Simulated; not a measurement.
`[F][SbH][SH]` + CH₃OH → `C[O][SbH][F]` + H₂S  (ligand exchange at the Sb–S bond)

Computed with an electronic-structure code on PBE0-D4/def2-TZVP structures; ΔE is electronic, products minus reactants. CBS: MP2 limit from def2 TZ/QZ plus the TZ coupled-cluster correction, frozen cores. This one scheme is used for every species. DFT in def2-TZVPP. Elements past krypton have def2 core potentials. For Sb outer-core shells are correlated without core-valence functions, which leaves a few kJ/mol of doubt a bond. Each species was taken in one conformer, which may not be the lowest.

Problem. Is it downhill or uphill in electronic energy at CCSD(T)/CBS, and by how much? (Estimate.)

Solution. The program gave: Uphill: ΔE = +21.7 kJ/mol.

Problem. What do these levels give: B2PLYP, RPA@PBE/def2-TZVPP, HF/def2-SVP, CCSD/def2-SVP, SCS-MP2/def2-TZVPP, MP2/def2-QZVPP? (Estimate.)

Solution. Computed: B2PLYP 21.3, RPA@PBE/def2-TZVPP 13.7, HF/def2-SVP 31.3, CCSD/def2-SVP 20.0, SCS-MP2/def2-TZVPP 16.7, MP2/def2-QZVPP 21.3 kJ/mol.

Largest T1 diagnostic among the species: 0.015.

In def2-TZVPP, CCSD(T) changes the Hartree–Fock value by −6.0 kJ/mol (the triples alone add −0.6 kJ/mol) and MP2 changes it by −4.4 kJ/mol. Leaving LDA and LC-ωPBE aside and taking each functional with its dispersion term where it has one, the values, not all of them listed here, spread over 16.0 kJ/mol, from CAM-B3LYP-D4 to HSE06-D4. LDA lies −3.5 kJ/mol from PBE without D4.

Wall times of runs on species here (3 to 8 atoms): CCSD(T)/def2-SVP single point (4 runs), 0.15 to 5.5 s each; LC-wPBE/def2-TZVPP single point, 1.9 s; PBE0-D4/def2-TZVP relaxation (4 runs), 0.6 to 45 s each; CCSD(T)/def2-QZVPP single point (2 runs), 8 to 87 s each. They ran on 2 threads of Arm Neoverse V2 (where recorded). Some hosts were shared with other jobs. The program was a development build.
